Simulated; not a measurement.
No4+, configuration [Rn] 5f12. All-electron calculation, Dirac Kohn-Sham, B86b exchange with PBE correlation, spin-unpolarised, spherical densities, finite nucleus; open shells fill j = l - 1/2 first; Fermi nuclear charge, rms radius 5.9 fm (estimated from 0.836 A^(1/3) + 0.57 fm). Program: a radial shooting solver on a logarithmic mesh with Libxc functionals.

Normalised radial functions P(r) = r R(r) (large component), r in bohr:

r	6p1/2	7s1/2
0.001061	0.0225	0.0438
0.001245	0.0257	0.0475
0.00145	0.0293	0.0511
0.001688	0.0334	0.0547
0.001981	0.0384	0.0583
0.002306	0.0439	0.0615
0.002684	0.0502	0.0643
0.003125	0.0576	0.0664
0.003667	0.0667	0.0676
0.004269	0.0765	0.0675
0.00497	0.0878	0.0658
0.005832	0.1013	0.0619
0.00679	0.1157	0.0557
0.007904	0.1313	0.0468
0.009202	0.1480	0.0348
0.0108	0.1659	0.0187
0.01257	0.1822	0.0004
0.01464	0.1963	-0.0204
0.01717	0.2065	-0.0437
0.01999	0.2087	-0.0653
0.02328	0.2006	-0.0837
0.0271	0.1787	-0.0959
0.0318	0.1374	-0.0980
0.03702	0.0793	-0.0867
0.0431	0.0040	-0.0603
0.05057	-0.0879	-0.0172
0.05888	-0.1760	0.0337
0.06854	-0.2482	0.0852
0.07979	-0.2846	0.1245
0.09364	-0.2634	0.1373
0.109	-0.1756	0.1113
0.1269	-0.0281	0.0467
0.1489	0.1600	-0.0487
0.1734	0.3176	-0.1365
0.2018	0.3943	-0.1862
0.235	0.3442	-0.1687
0.2757	0.1462	-0.0712
0.321	-0.1320	0.0696
0.3737	-0.4038	0.2020
0.4385	-0.5642	0.2651
0.5105	-0.5161	0.2117
0.5943	-0.2625	0.0540
0.6919	0.1296	-0.1538
0.8119	0.5653	-0.3386
0.9452	0.8839	-0.4076
1.1	1.0404	-0.3374
1.291	1.0211	-0.1265
1.503	0.8689	0.1512
1.75	0.6509	0.4317
2.037	0.4293	0.6453
2.391	0.2396	0.7463
2.783	0.1184	0.7137
3.24	0.0495	0.5819
3.803	0.0160	0.3946
4.427	0.0044	0.2292
5.153	0.0009	0.1107
5.999	0.0001	0.0435
7.04	0.0000	0.0127
8.196	0.0000	0.0030

6p1/2: eigenvalue -84.008 eV, 4 radial nodes at r = 0.0434, 0.130, 0.300, 0.660 bohr, <r> = 1.29 bohr, 90 % of the charge inside 1.85 bohr. 7s1/2 (empty): eigenvalue -35.020 eV, 6 radial nodes at r = 0.0126, 0.0534, 0.138, 0.299, 0.619, 1.39 bohr, <r> = 2.65 bohr, 90 % of the charge inside 3.72 bohr.

The calculation behind this needed 0.42 s of wall time on one thread (processor not recorded).
